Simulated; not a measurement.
Reaction (isomerisation): `F/C=C\C=C(F)F` → `FC1=CCC1(F)F`

Calculated with an electronic-structure code (gas phase, PBE0-D4/def2-TZVP geometries, no zero-point term in ΔE). CCSD(T)/CBS is the MP2 limit (def2-TZVPP, def2-QZVPP) plus CCSD(T) − MP2 in def2-TZVPP, frozen cores. DFT in def2-TZVPP. HSE06 is defined as in plane-wave codes. One conformer a species, not always the lowest.

| level | ΔE (kcal/mol) | difference from CCSD(T)/CBS |
| --- | --- | --- |
| BLYP-D4 | 12.4 | 8.2 |
| B97M-V | 7.0 | 2.8 |
| r2SCAN0-D4 | 5.2 | 1.0 |
| B2PLYP | 7.9 | 3.7 |
| revPBE | 8.2 | 4.0 |
| HSE06 | 4.5 | 0.3 |
| CCSD(T)/def2-SVP | 6.2 | 2.0 |
| HF/def2-QZVPP | 6.8 | 2.6 |
| SCS-MP2/def2-QZVPP | 4.1 | -0.1 |
| HF/CBS(def2) | 6.8 | 2.6 |
| CCSD(T)/CBS | 4.2 | 0 |

Largest T1 diagnostic among the species: 0.013.

From BLYP to BHLYP (50 % exact exchange), in def2-TZVPP and without D4, ΔE moves by −5.8 kcal/mol. At CCSD(T), def2-SVP lies +2.0 kcal/mol from the extrapolated value and def2-TZVPP +0.5 kcal/mol.

CCSD(T)/CBS has its own doubt, a few kJ/mol and more with outer-core shells, so smaller differences from it don't rank the levels.

Wall times of runs on species here (10 atoms): BLYP-D4/def2-TZVPP single point (2 runs), 2.2 to 2.8 s each; CCSD(T)/def2-TZVPP single point (2 runs), 5.6 to 6.3 min each. They ran on 4 threads of Arm Neoverse V1. The hosts were shared, so the times are rough. The program was a development build.
